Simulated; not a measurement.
Question: Excited configurations of Pu: one electron is placed in a higher orbital outside [Rn] 5f6 7s1. The ground configuration is [Rn] 5f6 7s2. Method: Dirac Kohn-Sham, LDA (Slater exchange, Perdew-Wang correlation), spin-unpolarised, spherical densities, point nucleus; open shells are shared between the two j in proportion to 2j + 1; computed with a radial shooting solver on a logarithmic mesh with Libxc functionals. Excitation = E - E(ground); binding = E(ion) - E, where the ion is the core of charge +1; n* = 1/sqrt(2 binding) in atomic units, and the quantum defect is n - n*. Eigenvalue and <r> are those of j = l + 1/2.

| outer orbital | excitation (eV) | binding (eV) | n* | quantum defect | eigenvalue (eV) | <r> (bohr) |
|---|---|---|---|---|---|---|
| 6d | 2.564 | 4.024 | 1.839 | 4.161 | -1.150 | 3.968 |
| 6f | 5.658 | 0.930 | 3.826 | 2.174 | -0.431 | 16.85 |
| 7p | 3.065 | 3.524 | 1.965 | 5.035 | -1.593 | 6.202 |
| 7d | 5.128 | 1.460 | 3.053 | 3.947 | -0.711 | 11.99 |

Estimate the row for 7f.

Answer: excitation (eV) 5.936; binding (eV) 0.652; n* 4.568; quantum defect 2.432; eigenvalue (eV) -0.371; <r> (bohr) 28.33. The Delta-SCF ionisation energy is 6.588 eV (NIST Atomic Spectra Database: 6.026 eV, measured). Self-interaction in the functional shifts the binding energies and quantum defects, so they are the method's values and not measured ones. Spin polarisation and multiplet splitting are left out, so open shells lie too high by an amount that depends on their filling. Sharing an open shell by 2j + 1 raises it above the true ground level by a part of the spin-orbit splitting, which enters the differences from NIST.

Beside tabulated values, note that spin-unpolarised runs miss the spin-polarisation part of the exchange energy of open shells.

Cost: 7 timed runs behind this took 0.25 to 0.36 s of wall time each (median 0.27 s), on one thread (processor not recorded).
